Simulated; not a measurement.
Values are calculated unless marked as measured or tabulated.
Am IV, 92 electrons, occupied as [Rn] 5f6. Level of theory: scalar-relativistic Kohn-Sham, exchange-only PBE, spin-polarised, spherical densities, finite nucleus; open shells are filled with parallel spins first (spin-orbit coupling, left out, can overturn this in heavy ions); Fermi nuclear charge, rms radius 5.9048 fm (a radial shooting solver on a logarithmic mesh with Libxc functionals). Some entries of the table are withheld. Estimate them.

| orbital | occ. | eigenvalue (hartree) | <r^2> (bohr^2) |
|---|---|---|---|
| 1s down | 1 | -4609.392 | 0.0002390 |
| 1s up | 1 | -4609.392 | 0.0002390 |
| 2s up | 1 | -873.4329 | 0.003554 |
| 2s down | 1 | -873.4324 | 0.003554 |
| 2p up | 3 | -717.9597 | 0.003231 |
| 2p down | 3 | -717.9592 | 0.003231 |
| 3s up | 1 | -223.5326 | 0.02276 |
| 3s down | 1 | -223.5075 | 0.02276 |
| 3p up | 3 | -180.6863 | 0.02471 |
| 3p down | 3 | -180.6598 | 0.02471 |
| 3d up | 5 | -145.2022 | 0.02063 |
| 3d down | 5 | -145.1816 | 0.02063 |
| 4s up | 1 | -58.70989 | 0.1043 |
| 4s down | 1 | -58.69350 | 0.1043 |
| 4p up | 3 | -44.72292 | 0.1227 |
| 4p down | 3 | -44.70928 | 0.1227 |
| 4d up | 5 | -31.24052 | 0.1334 |
| 4d down | 5 | -31.22533 | 0.1333 |
| 4f up | 7 | -17.18606 | 0.1301 |
| 4f down | 7 | -17.16156 | 0.1299 |
| 5s up | 1 | -13.96969 | 0.4392 |
| 5s down | 1 | -13.88382 | 0.4368 |
| 5p up | 3 | -9.58336 | 0.5611 |
| 5p down | 3 | -9.46976 | 0.5573 |
| 5d up | 5 | -5.12073 | 0.7706 |
| 5d down | 5 | -4.98056 | 0.7653 |
| 6s up | 1 | -2.85854 | 2.079 |
| 6s down | 1 | -2.71665 | 2.126 |
| 6p up | 3 | -1.78660 | 3.144 |
| 6p down | 3 | -1.67991 | 3.280 |
| 5f up | 6 | (1) | (2) |
| 5f down | 0 | (3) | (4) |
| 7s up | 0 | -0.84133 | 10.98 |
| 6d up | 0 | -0.83498 | 6.830 |
| 7s down | 0 | -0.81048 | 11.40 |
| 6d down | 0 | -0.78328 | 7.375 |

Answer. 
(1) 5f up eigenvalue (hartree): -1.09339
(2) 5f up <r^2> (bohr^2): 1.848
(3) 5f down eigenvalue (hartree): -0.94952
(4) 5f down <r^2> (bohr^2): 2.004

The run behind this took 0.29 s of wall time on one thread (processor not recorded).
